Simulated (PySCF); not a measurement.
The PySCF input:
```python
from pyscf import gto, scf

mol = gto.M(
    atom='''
Cl   -1.297627   -1.060835   -0.817422
Si   -0.106813    0.188391    0.322649
Cl   -0.847331    2.105408   -0.695292
Cl    0.475527   -1.449641    1.818395
Cl    1.757395    0.249922   -0.571391
''',
    basis='def2-sv(p)',
    charge=-1,
    spin=1,
    verbose=4,
)

mf = scf.UHF(mol)
mf = mf.density_fit(auxbasis='def2-universal-jkfit')
mf.kernel()
mf.analyze()
```

Task: What does this run give for the nuclear repulsion energy, HOMO energy, <S^2>, total energy?

Result: 
| Quantity | Result |
|---|---|
| nuclear repulsion energy | 502.2371 Eh |
| HOMO energy | -3.79 eV |
| <S^2> | 0.759 |
| total energy | -2126.459483 Ha |

These values belong to the state on which the SCF converged, which isn't shown to be the lowest.
